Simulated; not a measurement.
Values are calculated unless marked as measured or tabulated.
All-electron atom: Bk22+ in [Xe] 4f14 5d7. Code: a radial shooting solver on a logarithmic mesh with Libxc functionals. Model: scalar-relativistic Kohn-Sham, LB94 model potential, spin-polarised, spherical densities, finite nucleus; open shells are filled with parallel spins first (spin-orbit coupling, left out, can overturn this in heavy ions); Fermi nuclear charge, rms radius 5.82 fm (estimated from 0.836 A^(1/3) + 0.57 fm).

Unscreened Slater integrals over Kohn-Sham orbitals (hartree). They are taken over the spin-up orbitals. Empty in this configuration: 6s.

F0(5d,5d): 1.2494
F2(5d,5d): 0.66617
F4(5d,5d): 0.45994
F0(5d,5p): 1.3086
F2(5d,5p): 0.69291
G1(5d,5p): 0.87110
G3(5d,5p): 0.55459
F0(5d,5s): 1.3627
G2(5d,5s): 0.62217
F0(5d,6s): 0.98289
G2(5d,6s): 0.17169
F0(5p,5p): 1.3808
F2(5p,5p): 0.74490
F0(5p,5s): 1.4487
G1(5p,5s): 0.95456
F0(5p,6s): 1.0068
G1(5p,6s): 0.11069
F0(5s,5s): 1.5334
F0(5s,6s): 1.0296
G0(5s,6s): 0.070560
F0(6s,6s): 0.86286

Derived for the open shells (J is the average intra-shell exchange parameter used in DFT+U). 5d: Racah B = F2/49 - 5 F4/441 = 0.008381 hartree, C = 35 F4/441 = 0.03650 hartree, C/B = 4.36, F4/F2 = 0.690, J = (F2 + F4)/14 = 0.08044 hartree.

Timing: the run behind this needed 0.36 s (wall time) on one thread (processor not recorded).
